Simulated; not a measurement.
`CCCCCCN` + `[AsH3]` → `CCC[AsH2]` + `CCCN`  (substitution at a C–C bond)

Program: an electronic-structure code. Geometries: PBE0-D4/def2-TZVP. ΔE: electronic, gas phase. CCSD(T)/CBS adds triple-zeta CCSD(T) − MP2 to the extrapolated MP2 energy (def2 sets, frozen cores). For As outer-core shells are correlated without core-valence functions, which leaves a few kJ/mol of doubt a bond. Scalar relativity is left out up to krypton. One conformer a species, not always the lowest.

```tsv
species	CCSD/CBS(def2) energy (Eh)
`CCCCCCN`	-292.00672
`[AsH3]`	-2236.78106
`CCC[AsH2]`	-2354.54471
`CCCN`	-174.24785
```

(1) Work out ΔE.

Largest T1 diagnostic among the species: 0.011.

Answers

(1) ΔE = (-2354.54471) + (-174.24785) − (-292.00672) − (-2236.78106) = -0.00478 Eh = -12.5 kJ/mol. CCSD(T)/CBS gives -12.7 kJ/mol.

The D4 term adds +3.1 kJ/mol with B3LYP and +2.3 kJ/mol with PBE0; it sums over pairs of atoms, weighted by their polarisabilities, and B3LYP, whose exchange is more repulsive, gets the larger term. At CCSD(T), def2-SVP lies +16.8 kJ/mol from the extrapolated value and def2-TZVPP +0.5 kJ/mol. Leaving LDA and LC-ωPBE aside and taking each functional with its dispersion term where it has one, the values, not all of them listed here, spread over 7.2 kJ/mol, from B2PLYP to B97M-V. LDA lies +12.9 kJ/mol from PBE without D4.

B3LYP here is the variant with VWN-RPA as its local correlation; programs differ in this.

Wall times of runs on species here (4 to 22 atoms): PBE0-D4/def2-TZVPP single point (4 runs), 0.35 to 3.2 s each on 2 to 4 threads, plus one NVIDIA H100 GPU for one of the runs; PBE0-D4/def2-TZVP vibrational analysis (3 runs), 4.7 s to 1.7 min each on 2 to 4 threads. They ran on various AMD EPYC and Arm Neoverse processors (where recorded). Some hosts and some GPUs were shared with other jobs. The program was a development build.
